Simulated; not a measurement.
Cl$_{2}$H$_{2}$InN, SMILES `[NH2][In]([Cl])[Cl]`. The species carries charge 0 and has multiplicity 1. In takes the def2 core potential.

Cartesian coordinates in Å:
```
N -0.671 -0.623 0.862
In 0.280 0.443 -0.537
Cl 0.229 -0.176 -2.760
Cl 1.280 2.463 -0.037
H -0.339 -0.500 1.808
H -0.780 -1.608 0.664
```

Task: What are the harmonic wavenumbers in cm⁻¹ at PBE0-D4/def2-TZVP (finite differences of forces, unscaled)? (An estimate is asked.)

Result: the program gave: 91, 102, 118, 279, 357, 384, 440, 635, 812, 1549, 3563, 3669.

Task: Is this a minimum?

Result: Yes, all 12 modes are real.

Task: Give the ideal-gas thermochemistry at 298.15 K and 1 bar (rigid rotor, harmonic oscillator; point group Cs, symmetry number 1).

Result: Zero-point energy 71.8 kJ/mol; H(298) − E = 91.7 kJ/mol; entropy 357.2 J/(mol·K), of which translation 175.0, rotation 118.2, vibration 64.0; G(298) − E = -14.8 kJ/mol. Modes under 100 cm⁻¹ are hindered rotations or soft bends, so the harmonic entropy is rough.

Wall-clock times of runs on this molecule (6 atoms): PBE0-D4/def2-TZVP relaxation, 40 s; PBE0-D4/def2-TZVP vibrational analysis, 2.7 min. They ran on 2 threads (processor not recorded). The program was a development build.
